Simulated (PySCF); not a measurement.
The isolated species C4H12Al2Cl2 ((Me2Al-mu-Cl)2) is ionised with Al Kα (hν = 1486.6 eV). Calculated photoelectron kinetic energies of its computed core levels, recoil neglected:

```json
{"line": "1", "kinetic energy (eV)": "1280.51"}
{"line": "2", "kinetic energy (eV)": "1278.86"}
{"line": "3", "kinetic energy (eV)": "1196.94"}
```

Method used: PySCF 2.14.0, delta-SCF UKS SCAN, pcX-2 on the ionised atom, pcseg-1 elsewhere, spin-free X2C.

Question: Convert to binding energies and name the level and atom behind each line. Bonds: Al1–C2, Al1–C3, Al1–Cl4, Al1–Cl8, Cl4–Al5, Al5–C6, Al5–C7, Al5–Cl8. Hydrogens: H9, H10, H11 on C2; H12, H13, H14 on C3; H15, H16, H17 on C6; H18, H19, H20 on C7.

Answer: Against the vacuum level, binding energy = hν − kinetic energy.

```
line  binding energy (eV)     level        atoms                  environment
   1               206.09  Cl 2p3/2      Cl4/Cl8      chlorine bonded to 2 Al
   2               207.74  Cl 2p1/2      Cl4/Cl8      chlorine bonded to 2 Al
   3               289.66      C 1s  C2/C3/C6/C7  carbon bonded to Al and 3 H
```

Out of reach at this photon energy: Al 1s (1566.9 eV), Cl 1s (2828.7 eV).

Question: Where does line 1 move with hν = 800.0 eV?

Answer: To 800.0 − 206.09 = 593.91 eV; every photoline shifts by the change in photon energy, -686.6 eV.

Question: Which photon energy gives electrons from Cl 2p3/2 of Cl4/Cl8 a kinetic energy of 200 eV, and what is their de Broglie wavelength?

Answer: hν = 206.09 + 200 = 406.09 eV, recoil neglected; λ = 12.264 Å/√(E/eV) = 0.87 Å.

Other core shells, valence and Auger electrons aren't listed. Topologically equivalent atoms share the value of their first member; where this conformer doesn't relate them by symmetry, their own values could differ. For 2p shells one spin-free hole was relaxed; a mean-field spin–orbit operator and the ground-state splitting of the three 2p orbitals were then diagonalised within the shell. The shell's mean is (2 × 2p3/2 + 2p1/2)/3, and the degeneracies 2j + 1 give areas of 2:1. 2p1/2 minus 2p3/2 (ligand field included): Cl 1.65 eV. Isolated species at its PBE0-D3(BJ)/def2-SVP geometry (one conformer only).

The PySCF run behind this (20 atoms in its input) needed 30 s of wall time on 2 threads of AMD EPYC 9R45, with a peak memory of 1.1 GiB. The host was shared with other jobs.
